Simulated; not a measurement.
Reactions of `CCCC`.

Gas-phase electronic energies from the program, PBE0-D4/def2-TZVP geometries. CCSD(T)/CBS is the MP2 limit (def2-TZVPP, def2-QZVPP) plus CCSD(T) − MP2 in def2-TZVPP, frozen cores. This one scheme is used for every species, atoms too. Double bonds are as drawn, so ΔE can hold a change between cis and trans. DFT in def2-TZVPP. B3LYP here is the variant with VWN-RPA as its local correlation; programs differ in this. No spin–orbit coupling; open shells (•) take unrestricted orbitals. def2 core potentials past Kr. Bonds to Br, I are less sure, by a few kJ/mol each and by 10 to 20 or more in all where they break to atoms, as the def2 sets lack core-valence functions. Scalar relativity is left out up to krypton. One conformer a species, not always the lowest.

```
                                                    reaction  CCSD(T)/CBS(def2) (kJ/mol)
                 `CCCC` + `N/C=C\F` → `C/C(F)=C/N` + propane                         -20
`CCCC` + `[OH][Al]([OH])[F]` → `C[O][Al]([OH])[F]` + propane                          63
                                    `CCCC` → `C[CH]CC`• + H•                         448
                             `CCCC` + `BN` → `BNCC` + ethane                          24
                   `CCCC` + `OB(O)Br` → `COB(O)Br` + propane                          53
                               `CCCC` + `BO` → `BOCCC` + CH₄                          28
                `CCCC` + `O[SiH2]F` → `CC[SiH](O)F` + ethane                         -39
                                  `CCCC` + HI → `CCCI` + CH₄                           ?
                                           `CCCC` → `CC(C)C`                           ?
                                 `CCCC` + H₂ → propane + CH₄                           ?
```

Fill in the missing values. (Estimate.)

Computed: `CCCC` + HI → `CCCI` + CH₄: -14.8 kJ/mol; `CCCC` → `CC(C)C`: -6.2 kJ/mol; `CCCC` + H₂ → propane + CH₄: -67.0 kJ/mol.

Largest T1 diagnostic: 0.014, for `BO`.

Wall-clock times of runs on species here (2 to 14 atoms): PBE0-D4/def2-TZVPP single point (21 runs), 0.05 to 4.7 s each on 2 to 4 threads; CCSD(T)/def2-QZVPP single point (7 runs), 0.15 s to 4.8 min each on 2 threads, plus one NVIDIA H100 GPU for one of the runs; MP2/def2-QZVPP single point (14 runs), 3.5 to 32 s each on 2 to 4 threads, plus one NVIDIA H100 GPU for one of the runs; PBE0-D4/def2-TZVP vibrational analysis (18 runs), 0.15 s to 4 min each on 2 to 4 threads. They ran on various Arm Neoverse and Intel Xeon processors (where recorded). Some hosts and some GPUs were shared, and the program was a development build.
